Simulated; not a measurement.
1-butyl-3-methylimidazolium iodide (C₈H₁₅IN₂), 26 atoms. Hardware: 4 threads of Arm Neoverse V2 on a shared host.

In the def2 sets I takes a core potential; there is no spin–orbit coupling.

Problem. How many basis functions does each of these runs have, and roughly what does it cost? BLYP-D4/def2-TZVP, charge 0 singlet, energy, from earlier orbitals; PBE0-D4/def2-TZVP, charge -1 doublet at the geometry of the charge 0 singlet, energy; r2SCAN0-D4/def2-TZVP, charge 1 doublet at the geometry of the charge 0 singlet, energy, from earlier orbitals; PBE0-D4/def2-TZVP, charge 1 doublet at the geometry of the charge 0 singlet, energy; r2SCAN0-D4/def2-TZVP, charge 0 singlet, energy, from earlier orbitals; PBE-D4/def2-TZVP, charge 0 singlet, energy, from earlier orbitals; PBE-D4/def2-TZVP, charge 0 triplet at the geometry of the charge 0 singlet, energy, from earlier orbitals; PBE-D4/def2-TZVP, charge -1 doublet, energy, from earlier orbitals; r2SCAN0-D4/def2-TZVP, charge -1 doublet at the geometry of the charge 0 singlet, energy, from earlier orbitals; PBE-D4/def2-TZVP, charge -1 doublet at the geometry of the charge 0 singlet, energy, from earlier orbitals; PBE-D4/def2-TZVP, charge 1 doublet at the geometry of the charge 0 singlet, energy, from earlier orbitals; PBE0-D4/def2-TZVP, charge -1 doublet, energy, from earlier orbitals.

Solution. Other jobs shared the machine, so times can vary by a factor of up to 3.

```tsv
run	functions	fitting or Cholesky vectors	wall time	peak host memory (GiB)
PBE-D4/def2-TZVP, charge 0 singlet, energy, from earlier orbitals	450	2777	10 s	1.1
BLYP-D4/def2-TZVP, charge 0 singlet, energy, from earlier orbitals	450	2777	11 s	1.1
PBE-D4/def2-TZVP, charge 0 triplet at the geometry of the charge 0 singlet, energy, from earlier orbitals	450	2777	21 s	1.3
PBE-D4/def2-TZVP, charge -1 doublet at the geometry of the charge 0 singlet, energy, from earlier orbitals	450	2777	22 s	1.3
PBE-D4/def2-TZVP, charge -1 doublet, energy, from earlier orbitals	450	2777	23 s	1.2
PBE-D4/def2-TZVP, charge 1 doublet at the geometry of the charge 0 singlet, energy, from earlier orbitals	450	2777	25 s	1.3
r2SCAN0-D4/def2-TZVP, charge 0 singlet, energy, from earlier orbitals	450	2828	29 s	2.4
PBE0-D4/def2-TZVP, charge -1 doublet, energy, from earlier orbitals	450	3232	46 s	3.2
PBE0-D4/def2-TZVP, charge -1 doublet at the geometry of the charge 0 singlet, energy	450	3226	57 s	3.4
r2SCAN0-D4/def2-TZVP, charge -1 doublet at the geometry of the charge 0 singlet, energy, from earlier orbitals	450	3226	75 s	3.4
PBE0-D4/def2-TZVP, charge 1 doublet at the geometry of the charge 0 singlet, energy	450	3226	93 s	3.7
r2SCAN0-D4/def2-TZVP, charge 1 doublet at the geometry of the charge 0 singlet, energy, from earlier orbitals	450	3226	2 min	3.7
```
